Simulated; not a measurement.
Reactions of FH$_{6}$NOSi$_{2}$ (`O[SiH2]N[SiH2]F`).

Isolated molecules relaxed with PBE0-D4/def2-TZVP; ΔE leaves out vibrations. CCSD(T)/CBS is the MP2 limit (def2-TZVPP, def2-QZVPP) plus CCSD(T) − MP2 in def2-TZVPP, frozen cores. This one scheme is used for every species, atoms too. For atomizations the MP2-based limit and the directly extrapolated one differ by several kJ/mol either way, and by 10 to 25 for some Ge, Se and Sn compounds, so smaller differences from it don't rank the levels. No spin–orbit coupling; open shells (•) take unrestricted orbitals. Spin–orbit coupling would lower the free atoms: a little for F, O, Si. Bonds to Ge are less sure, by a few kJ/mol each and by 10 to 20 or more in all where they break to atoms, as the def2 sets lack core-valence functions. Scalar relativity is left out up to krypton. Each species was taken in one conformer, which may not be the lowest.

```
                                                                             reaction  MP2/CBS(def2) (kcal/mol)
                   `O[SiH2]N[SiH2]F` + `[OH][AlH2]` → `[OH][AlH][SiH2]O` + `N[SiH2]F`                      23.3
                  `O[SiH2]N[SiH2]F` + `N[SiH](O)O` → `O[SiH2]N[SiH](O)O` + `N[SiH2]F`                      -1.6
                        `O[SiH2]N[SiH2]F` + `N=C(N)S` → `N=C(S)N[SiH2]O` + `N[SiH2]F`                       3.4
                              `O[SiH2]N[SiH2]F` + SiH₄ → `O[SiH2]N[SiH2][SiH3]` + H–F                      38.5
                 `O[SiH2]N[SiH2]F` + `[NH2][GeH3]` → `O[SiH2][NH][GeH3]` + `N[SiH2]F`                      -1.4
                                      `O[SiH2]N[SiH2]F` → F• + 6 H• + N• + O• + 2 Si•                     969.4
                                      `O[SiH2]N[SiH2]F` → `[OH]`• + `F[SiH2]N[SiH2]`•                     142.5
`O[SiH2]N[SiH2]F` + `N[SiH2][SiH](N)Cl` → `F[SiH2]N[SiH3]` + `N[Si@H](Cl)[Si@@H](N)O`                       0.2
                                      `O[SiH2]N[SiH2]F` + H₂ → `F[SiH2]N[SiH3]` + H₂O                      22.5
                      `O[SiH2]N[SiH2]F` + `CSC(C)F` → `O[SiH2]N[SiH3]` + `CSC(C)(F)F`                      51.5
```

(1) Give the CCSD(T)/CBS values in the same order. (Best estimate.)

Largest T1 diagnostic: 0.014, for `F[SiH2]N[SiH2]`•.

Answers

(1) The calculation gave: 21.2, -1.5, 3.7, 37.4, -1.1, 953.1, 134.9, 0.2, 21.0, 49.1 kcal/mol.

Wall times of runs on species here (2 to 14 atoms): PBE0-D4/def2-TZVPP single point (23 runs), 0.05 to 14 s each on 2 to 4 threads, plus one NVIDIA H100 GPU for 4 of the runs; CCSD(T)/def2-TZVPP single point (23 runs), 0.1 s to 4.6 min each on 2 to 4 threads, plus one NVIDIA H100 GPU for 6 of the runs; MP2/def2-QZVPP single point (15 runs), 4.1 to 40 s each on 2 to 4 threads, plus one NVIDIA H100 GPU for 4 of the runs; PBE0-D4/def2-TZVP vibrational analysis (18 runs), 0.15 s to 5.2 min each on 2 to 4 threads, plus one NVIDIA H100 GPU for 2 of the runs. They ran on various AMD EPYC, Arm Neoverse and Intel Xeon processors (where recorded). Some hosts and some GPUs were shared, and the program was a development build.
